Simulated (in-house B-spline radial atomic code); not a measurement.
Radial electron density of Th⁺, [Rn] 6d1 7s2. Level of theory: scalar-relativistic (X2C) TPSS, spin-polarised, spherical fractional occupations, Fermi nucleus of rms radius 5.7848 fm; calculated with a B-spline radial code for spherical atoms.

One-electron X2C: radii and densities carry no picture-change correction, so inner-shell <1/r> comes out high (for 1s by about 2 % at Z = 33, 5 % at 54, 10 % at 75, 30 % at 118) and <r> low.

Columns: r (bohr), 4πr²n(r) (electrons per bohr), bar.

```
0.000222    5.541 #
0.000281    7.485 ##
0.000355       10 ###
0.000448    13.26 ###
0.000566    17.49 ####
0.000715     22.9 ######
0.000904     29.8 ########
 0.00114    38.31 ##########
 0.00144    48.81 ############
 0.00182    61.35 ################
  0.0023    75.78 ###################
 0.00291    91.63 #######################
 0.00367    107.5 ###########################
 0.00464    122.1 ###############################
 0.00587    132.9 ##################################
 0.00741    137.5 ###################################
 0.00936    134.7 ##################################
  0.0118    125.8 ################################
  0.0149    115.9 ##############################
  0.0189    113.5 #############################
  0.0239    125.7 ################################
  0.0301    150.1 ######################################
  0.0381    172.3 ############################################
  0.0481    172.6 ############################################
  0.0608    151.4 #######################################
  0.0768    137.3 ###################################
   0.097    152.2 #######################################
   0.123      168 ###########################################
   0.155    142.8 ####################################
   0.196    104.6 ###########################
   0.247      107 ###########################
   0.312    119.1 ##############################
   0.394    90.61 #######################
   0.498    51.73 #############
    0.63    38.15 ##########
   0.796    31.77 ########
    1.01    19.81 #####
    1.27    11.87 ###
     1.6    8.314 ##
    2.03     5.16 #
    2.56    2.688 #
    3.24    1.467 
    4.09   0.8117 
    5.16   0.3096 
    6.52  0.06778 
    8.24 0.007439 
    10.4 0.0003579 
    13.2 4.434e-06
```

On this grid the curve has 4 maxima, near 0.00741, 0.0481, 0.123, 0.312 bohr.

The 6d up radial function P(r) = rR(r), positive near the nucleus:

| r (bohr) | P |
| --- | --- |
| 0.00587 | 0.0008113 |
| 0.00936 | 0.002641 |
| 0.0149 | 0.008206 |
| 0.0239 | 0.02392 |
| 0.0381 | 0.05958 |
| 0.0608 | 0.1158 |
| 0.097 | 0.1386 |
| 0.155 | 0.01476 |
| 0.247 | -0.185 |
| 0.394 | -0.06974 |
| 0.63 | 0.2857 |
| 1.01 | 0.1273 |
| 1.6 | -0.4494 |
| 2.56 | -0.6537 |
| 4.09 | -0.3787 |
| 6.52 | -0.08668 |
| 10.4 | -0.005469 |

The run behind this needed 0.49 s of wall time on one thread (processor not recorded).
